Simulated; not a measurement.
Name a neutral molecule of C, Ge, O and H with HOMO–LUMO gap (PBE0/def2-TZVPP) between 6.30 and 6.60 eV and HOMO–LUMO gap (B3LYP/def2-TZVPP) between 5.65 and 5.95 eV (PBE0-D4/def2-TZVP geometry).

`C[C@@H]1[O][Ge@@H]1[OH]` (6.41 eV, 5.91 eV). Other molecules can fit too; these were computed, each in one conformer that needn't be the lowest.

B3LYP here is the variant with VWN-RPA as its local correlation; programs differ in this.

Wall-clock time of a run on this molecule: PBE0-D4/def2-TZVP relaxation, 81 s. It ran on 4 threads of Arm Neoverse V2. Shared host; development build.
